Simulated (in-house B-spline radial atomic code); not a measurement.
Ionisation energies along the 78-electron series, configuration [Xe] 4f14 5d10, as differences of self-consistent energies. Dirac energy differences include first-order Breit, QED and recoil terms. NIST's values go from ground level to ground level; the uncertainty of those that are theory runs from under 0.1 % in few-electron ions to several per cent in heavy many-electron ones. Computed with an all-electron radial atomic-structure program (B-spline basis): Dirac-Hartree-Fock, average of the configuration, finite nuclei.

For ions that NIST doesn't list, the configuration is carried over from the isoelectronic series.

```
  ion  configuration after  ionisation energy (eV)  IE/(q+1)² (eV)  Breit and QED recoil part (eV)
Cn34+        [Xe] 4f14 5d9                  1209.3         0.98721                        -0.83724
Fl36+        [Xe] 4f14 5d9                  1323.3         0.96662                        -0.95331
Mc37+        [Xe] 4f14 5d9                  1382.0         0.95708                         -1.0147
Lv38+        [Xe] 4f14 5d9                       ?               ?                               ?
Ts39+        [Xe] 4f14 5d9                       ?               ?                               ?
Og40+        [Xe] 4f14 5d9                  1565.2         0.93108                          -1.213
```

(1) Fill in the row of Lv38+.

(2) Fill in the row of Ts39+.

Results:

(1) ionisation energy (eV): 1441.9; IE/(q+1)² (eV): 0.948; Breit and QED recoil part (eV): -1.0785.

(2) ionisation energy (eV): 1503.0; IE/(q+1)² (eV): 0.93934; Breit and QED recoil part (eV): -1.1445.

Timing: 12 timed runs behind this took 0.82 to 1.8 s of wall time each (median 1.2 s), on one thread (processor not recorded).
